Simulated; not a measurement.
Which isomer of C2H9OSi+ gives these data?

These gas-phase data were calculated for one isomer of C2H9OSi+ at PBE-D3(BJ)/def2-SVP (harmonic, unscaled wavenumbers; equilibrium rotational constants with average atomic masses):

* rotational constants: 5.518, 4.989, 3.112 GHz
* all wavenumbers above 1500 cm⁻¹: 3693, 3607, 3095, 3095, 3069, 3068, 2978, 2977, 2228, 1564

Candidates:

(1) `C[SiH](C)[OH2+]`, a singlet
(2) `C[OH+][SiH2]C`, a singlet
(3) `CC[SiH2][OH2+]`, a singlet

Question: Which structure fits?

Answer: Candidate (1). 2 modes lie between 3300 and 4000 cm⁻¹, one for each O–H bond, while (2) has 1. 1 mode lies between 2000 and 2380 cm⁻¹, one for each Si–H bond, while (3) has 2.

The same quantities for all candidates:

|  | rotational constants (GHz) | wavenumbers above 1500 cm⁻¹ | E above the lowest, PBE-D3(BJ)/def2-SVP (kcal/mol) |
| --- | --- | --- | --- |
| (1) | 5.518, 4.989, 3.112 | 3693, 3607, 3095, 3095, 3069, 3068, 2978, 2977, 2228, 1564 | 0.0 |
| (2) | 9.605, 3.245, 2.752 | 3647, 3143, 3135, 3098, 3069, 3009, 2977, 2261, 2233 | 20.1 |
| (3) | 8.135, 3.461, 2.777 | 3695, 3609, 3087, 3078, 3007, 2989, 2954, 2255, 2225, 1563 | 16.9 |

Each candidate is one conformer. Programs: an electronic-structure code.

Run times: 7 timed runs behind this (inputs of 13 atoms) took 9.3 to 68 s of wall time each (median 29 s), on 2 threads of Arm Neoverse V2. Launch command: `dft run input.yaml --threads 2 --pin off --max-ram 4350MiB --events-out events.jsonl --progress --plain --runs-dir runs`. The hosts were shared with other jobs. The program was a development build.
